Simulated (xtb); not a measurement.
C₆H₁₃O₃ (SMILES [CH2]OCCOCCOC), doublet, geometry from GFN2-xTB. Base run: GFN0-xTB in xtb.

Here is a job for xtb.
```
$ xtb mol.xyz --gfn 0 --uhf 1 --json

# file mol.xyz
22

C      3.95458458     0.54005173    -0.81426712
O      3.29792334    -0.57265350    -0.38070668
C      1.89713087    -0.51733289    -0.42104482
C      1.34177247     0.39623132     0.69245898
O     -0.03291691     0.64742175     0.57505320
C     -0.86611075    -0.41172288     0.99382332
C     -2.31785136     0.00564987     0.78912803
O     -2.69696075    -0.29665777    -0.53153265
C     -3.98335874     0.16411432    -0.85195788
H      5.02065834     0.43022957    -0.80922714
H      3.46792314     1.18958572    -1.52169950
H      1.54282694    -0.13816912    -1.38924016
H      1.55389367    -1.54621178    -0.28827200
H      1.58253291    -0.03664954     1.67449105
H      1.83172198     1.37115222     0.60795202
H     -0.68199352    -0.63029977     2.05681713
H     -0.68348550    -1.31910175     0.40591165
H     -2.40591963     1.08491275     0.97854974
H     -2.96680410    -0.53149007     1.49921393
H     -4.04986877     1.25548999    -0.76307065
H     -4.17069644    -0.12835266    -1.88287971
H     -4.74215675    -0.28792824    -0.19990064
```

Each row names what was changed in the base input (with any setting that the change needs).

```
change        ΔE vs base (kJ/mol)
------------  -------------------
base                         0.00
acc = 0.0001                 0.00
acc = 1000                   0.00
```
